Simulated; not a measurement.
Db I, 105 electrons, occupied as [Hg] 5f14 6p4 6d3 7s2 6f2 (not the ground configuration). Method: scalar-relativistic Kohn-Sham, PBE, spin-polarised, spherical densities, finite nucleus; open shells are filled with parallel spins first (spin-orbit coupling, left out, can overturn this in heavy ions); Fermi nuclear charge, rms radius 5.96 fm (estimated from 0.836 A^(1/3) + 0.57 fm); computed with a radial shooting solver on a logarithmic mesh with Libxc functionals.

Radial electron density D(r) = 4 pi r^2 rho(r):

```
   r/bohr * D(r) (the largest magnitude, 211, reaches the edge; | marks zero)
 0.002325 |                          *
 0.003332 |                                 *
 0.004738 |                                       *
 0.006736 |                                         *
 0.009579 |                                      *
  0.01362 |                                   *
  0.01937 |                                       *
  0.02754 |                                                   *
  0.03916 |                                                      *
  0.05568 |                                            *
  0.07917 |                                                 *
   0.1126 |                                                    *
   0.1613 |                                    *
   0.2294 |                                         *
   0.3262 |                           *
   0.4638 |               *
   0.6595 |              *
   0.9378 |       *
    1.333 |  *
    1.896 |*
    2.696 |*
    3.834 *
    5.495 *
    7.813 *
    11.11 *
     15.8 *
    22.46 *
```

D(r) has 6 maxima, at r = 0.00632, 0.0347, 0.0990, 0.237, 0.549, 8.81 bohr, and minima at 0.0138, 0.0613, 0.171, 0.464, 5.41 bohr, inside which lie 1.80, 10.63, 30.27, 62.95, 103.21 electrons.

The calculation behind this needed 0.54 s (wall time) on one thread (processor not recorded).
